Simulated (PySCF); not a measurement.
Stepwise substitution at one centre (Ga Br-SH). Gas-phase values, no solvent. One relaxed conformer stands for each flexible species; it need not be the lowest. Strings in code marks are SMILES.

The S1–T1 gap (TDA) from two functionals at the same geometries (B3LYP-D3(BJ)/def2-TZVP), both in PySCF: PBE-D3(BJ)/def2-TZVP and B3LYP-D3(BJ)/def2-TZVP. B3LYP has the VWN-RPA correlation part, as in Gaussian. Excitations are Tamm–Dancoff values on a coarser integration grid. The basis has no diffuse functions, so Rydberg states are missing or too high.

| species | PBE-D3(BJ)/def2-TZVP (eV) | B3LYP-D3(BJ)/def2-TZVP (eV) |
|---|---|---|
| 0 of 3 Br replaced by SH (`[Ga]([Br])([Br])[Br]`) | 0.30 | 0.33 |
| 1 of 3 Br replaced by SH (`[SH][Ga]([Br])[Br]` (H–S–Ga–Br torsion 180°)) | 0.30 | 0.32 |
| 2 of 3 Br replaced by SH | 0.29 | 0.32 |
| 3 of 3 Br replaced by SH (`[SH][Ga]([SH])[SH]`) | 0.24 | 0.28 |

Over these rows, which are all four members of the series, with no instability flagged (it was tested for open shells, ions and some series alone), PBE minus B3LYP-D3(BJ): mean -0.03 eV.
